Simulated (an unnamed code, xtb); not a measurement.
# C4H6F2Si: 4 structures ranked

4 gas-phase structures of C4H6F2Si, from a drawn sample of its isomers (lower ones may exist). Each was relaxed with GFN2-xTB; where two conformers were screened, the lower at r2SCAN-D4/def2-SVP is listed:

A. `FC1=C[Si@H](F)CC1`, a singlet
B. `FCC#CC[SiH2]F`, a singlet
C. `C[C@@]1(F)C=C[Si@H]1F`, a singlet
D. `C=C/C(F)=C\[SiH2]F`, a singlet

Make a reasoned guess at their ranking by r2SCAN-D4/def2-SVP single-point energy.

Calculated order at r2SCAN-D4/def2-SVP: A (0.0), D (26.2), C (28.5), B (50.0) kcal/mol.

Energies above the lowest of each column, in kcal/mol; the last columns are at PBE0-D3(BJ)/def2-SVP geometries and were run for some of them only (a dash: not run or not comparable):

```csv
structure,GFN2-xTB,HF/STO-3G,r2SCAN-D4/def2-SVP,PBE0-D3(BJ)/def2-SVP,CCSD(T)/def2-SVP + ΔMP2/def2-TZVPP
A,0.0,0.0,0.0,0.0,0.0
D,16.3,53.5,26.2,28.8,24.8
C,25.3,38.7,28.5,26.6,24.0
B,22.9,56.0,50.0,–,–
```

Every level run on A puts it lowest or level with the lowest. CCSD(T)/def2-SVP + ΔMP2/def2-TZVPP orders those it was run on as A (0.0), C (24.0), D (24.8) kcal/mol. Less than 1 kcal/mol parts C and D, so the order within that pair means little. Flexible structures stand in one conformer each, not always the lowest. D keeps a small imaginary mode. Frequencies (GFN2-xTB) were run for A, C, D alone. ΔMP2 is the change of the MP2 energy from the smaller to the larger basis.

Over these structures GFN2-xTB departs from r2SCAN-D4/def2-SVP by 8.5 kcal/mol on average once a common shift is removed. The r2SCAN-D4/def2-SVP energy: about 1.9 s on a shared host (unnamed code).

Hardware for the timed runs behind this: 4 threads of Arm Neoverse V1. The machines were shared, and the unnamed code was a development build.
